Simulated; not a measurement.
C₂H₇FSSi (`C[SiH2]C(F)S`). Charge 0, multiplicity 1.

Cartesian coordinates in Å:
```
C 0.8671 -0.2774 1.3277
Si 0.8039 0.0269 -0.5121
C -0.9511 0.5268 -1.0554
F -1.2574 1.7800 -0.5274
S -2.2052 -0.6863 -0.6556
H 0.4517 0.5744 1.8713
H 0.3187 -1.1770 1.6140
H 1.9039 -0.4076 1.6470
H 1.7150 1.1428 -0.8836
H 1.1760 -1.1851 -1.2874
H -1.0031 0.6133 -2.1463
H -1.8194 -0.9309 0.6078
```

Problem. What are the harmonic wavenumbers in cm⁻¹ at PBE0-D4/def2-TZVP (finite differences of forces, unscaled)? (Best estimate.)

Solution. Computed: 59, 131, 166, 199, 285, 335, 402, 496, 567, 659, 690, 752, 826, 877, 903, 938, 945, 1019, 1200, 1278, 1312, 1449, 1454, 2219, 2230, 2701, 3055, 3066, 3138, 3143.

Problem. Is this a minimum?

Solution. Yes, all 30 modes are real.

Problem. Give the ideal-gas thermochemistry at 298.15 K and 1 bar (rigid rotor, harmonic oscillator; point group C1, symmetry number 1).

Solution. Zero-point energy 218.3 kJ/mol; H(298) − E = 241.1 kJ/mol; entropy 361.3 J/(mol·K), of which translation 167.5, rotation 115.3, vibration 78.5; G(298) − E = 133.3 kJ/mol. Modes under 100 cm⁻¹ are hindered rotations or soft bends, so the harmonic entropy is rough.

Problem. Rotational constants (cm⁻¹)?

Solution. 0.1308, 0.06756, 0.05671.

Wall-clock times of runs on this molecule (12 atoms): PBE0-D4/def2-TZVP relaxation, 15 s; PBE0-D4/def2-TZVP vibrational analysis, 3.7 min. They ran on 4 threads of Intel Xeon Platinum 8559C (where recorded). Some hosts were shared, so the times are rough. The program was a development build.
